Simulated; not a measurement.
Two structures of C2H8BF, singlet, reached by relaxing down either side of one saddle point (PBE0-D4/def2-TZVP). Energies are electronic, without zero-point energy. Basis: def2-TZVPP and def2-QZVPP; cores frozen in the correlated methods. Extrapolation: Hartree–Fock as exp(−7.88 √X), correlation as X^−2.97. First:

```
12
angstrom
B -0.0849 -0.0081 -0.2892
H 0.5469 0.8607 -0.8582
C 0.1867 -0.2821 1.2144
C -1.1217 -0.7612 -1.1656
H 1.5933 1.7370 0.0275
F 2.1948 2.2664 0.4990
H 0.3368 0.6247 1.8068
H -0.5522 -0.9237 1.6977
H 1.1550 -0.8057 1.2616
H -0.7685 -0.9608 -2.1807
H -1.5162 -1.6774 -0.7220
H -1.9701 -0.0698 -1.2913
```

Second:

```xyz
12
angstrom
B -0.4104 0.3804 0.2641
H 2.3439 0.5201 -1.2310
C 0.2361 -0.4613 1.4123
C -1.0927 -0.2115 -1.0121
H 2.1511 1.2190 -1.0528
F -0.4420 1.7093 0.4183
H 0.9335 0.1183 2.0202
H -0.5655 -0.8024 2.0809
H 0.7325 -1.3632 1.0479
H -0.6007 -1.1166 -1.3744
H -2.1176 -0.5050 -0.7482
H -1.1682 0.5130 -1.8253
```

Question: Which bonds change from the first to the second?

Answer: C₂H₇B ([CH3][BH][CH3]) + HF → C₂H₆BF ([CH3][B]([CH3])[F]) + H₂; bonds formed: B1–F6, H2–H5; bonds broken: B1–H2, H5–F6.

Question: Give the saddle point's structure and its height above each. (Judge from chemistry; the value comes from the calculation.)

Answer: Computed: 0.752 eV above the first and 2.020 eV above the second (CCSD(T) at an estimated basis limit (MP2 extrapolated from triple and quadruple zeta, plus CCSD(T) − MP2 in triple zeta)).
```xyz
12
angstrom
B 0.1947 0.1975 -0.0864
H 1.3479 0.4767 -0.6893
C 0.4300 -0.4967 1.2983
C -0.8953 -0.2471 -1.1201
H 0.9618 1.4041 -0.3822
F 0.0687 1.8677 0.1548
H 1.1825 -0.0027 1.9163
H -0.5056 -0.5309 1.8658
H 0.7481 -1.5344 1.1530
H -0.6935 -1.2650 -1.4700
H -1.8801 -0.2681 -0.6422
H -0.9593 0.3988 -1.9980
```

T1 diagnostic: at most 0.012. The end structure is not quite a true minimum (one mode of 62i cm⁻¹).

Labels in which every atom is bracketed show which atoms are joined, not bond orders.

For scale, one of the runs: CCSD(T)/def2-TZVPP, 236 basis functions (an equivalent command: `dft run in.yaml --threads 4`). The run took 28 s on 4 CPU threads (shared host), with 5 GiB of host memory at its peak.
